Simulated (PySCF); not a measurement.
C₅H₈BClO

Geometry (Å), atoms numbered from 1 in this order:
```xyz
16

B    -1.815    0.345    0.282
C    -1.055   -0.216   -0.959
O    -0.781   -0.876    0.306
C     0.508   -0.596    0.716
C     1.018   -1.152    1.800
C     1.162    0.375   -0.227
C     0.255    0.358   -1.459
Cl    0.025    1.999   -2.139
H    -2.903   -0.044    0.483
H    -1.414    1.309    0.818
H    -1.520   -0.920   -1.645
H     0.439   -1.822    2.411
H     2.024   -0.941    2.109
H     1.176    1.371    0.222
H     2.189    0.095   -0.457
H     0.684   -0.234   -2.272
```

Theory: PySCF 2.14.0, TDDFT PBE0/def2-SVPD circular dichroism and optical rotation, one conformer, gas phase. Geometry: GFN2-xTB.

The bonding changed while the geometry was optimised; results refer to the coordinates, not to the name. States above about 7.6 eV (minus the energy of the highest occupied orbital) lie near or above the ionisation threshold and depend on the basis.

(1) Draw the ECD and absorption spectra from the lowest 12 states, each a Gaussian of half-width 0.3 eV at 1/e height.

Answers

(1) 
| E (eV) | λ (nm) | Δε (L mol⁻¹ cm⁻¹) | ε (L mol⁻¹ cm⁻¹) |
| --- | --- | --- | --- |
| 5.76 | 215 | -1.03 | 386 |
| 5.91 | 210 | -4.21 | 1600 |
| 6.06 | 205 | -10.34 | 4080 |
| 6.21 | 200 | -15.00 | 6490 |
| 6.36 | 195 | -12.25 | 6670 |
| 6.51 | 190 | -4.90 | 4880 |
| 6.66 | 186 | -0.83 | 3400 |
| 6.81 | 182 | -0.74 | 3850 |
| 6.96 | 178 | +1.07 | 6110 |
| 7.11 | 174 | +4.45 | 8820 |
| 7.26 | 171 | -0.41 | 10700 |
| 7.41 | 167 | -15.05 | 10900 |
| 7.56 | 164 | -24.42 | 8620 |

Δε uses R in velocity form, ε uses f in length form. Only the states computed contribute, so the short-wavelength end is incomplete.

Cost: a run of the PySCF calculation behind this (16 atoms in its input) took 86 s (wall time) on one thread of Arm Neoverse V2, with a peak memory of 1 GiB. The host was shared with other jobs.
